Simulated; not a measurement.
Species: the nickel ion Ni3+. Configuration: [Ar] 3d7.

Calculated with a radial shooting solver on a logarithmic mesh with Libxc functionals: scalar-relativistic Kohn-Sham, PBE, spin-polarised, spherical densities, point nucleus; open shells are filled with parallel spins first.

Energy parts (eV):
part                      energy
total                 -41314.353
kinetic                41890.890
electron-nucleus      -98178.525
Hartree                16668.076
exchange-correlation   -1694.794

Orbitals (lengths in bohr, moments of r in powers of bohr):
1s down: occ. 1; eigenvalue (eV) -8252.229; <1/r> 28.09; <r> 0.05409
1s up: occ. 1; eigenvalue (eV) -8252.223; <1/r> 28.09; <r> 0.05409
2s up: occ. 1; eigenvalue (eV) -1022.796; <1/r> 6.067; <r> 0.2451
2s down: occ. 1; eigenvalue (eV) -1020.979; <1/r> 6.074; <r> 0.2448
2p up: occ. 3; eigenvalue (eV) -885.4151; <1/r> 5.954; <r> 0.2155
2p down: occ. 3; eigenvalue (eV) -884.0492; <1/r> 5.960; <r> 0.2151
3s up: occ. 1; eigenvalue (eV) -152.1196; <1/r> 1.932; <r> 0.7346
3s down: occ. 1; eigenvalue (eV) -148.4378; <1/r> 1.925; <r> 0.7368
3p up: occ. 3; eigenvalue (eV) -112.2183; <1/r> 1.791; <r> 0.7678
3p down: occ. 3; eigenvalue (eV) -108.6052; <1/r> 1.782; <r> 0.7716
3d up: occ. 5; eigenvalue (eV) -48.5131; <1/r> 1.466; <r> 0.8877
3d down: occ. 2; eigenvalue (eV) -45.0831; <1/r> 1.442; <r> 0.9091

The highest occupied level is 3d down at -45.083 eV. Summed over all electrons, <r^2> = 13.01 bohr^2, which gives a Langevin (diamagnetic) susceptibility term of -10.3 x 10^-6 cm^3/mol.

Time and hardware: the run behind this took 0.13 s (wall time) on one thread (processor not recorded).
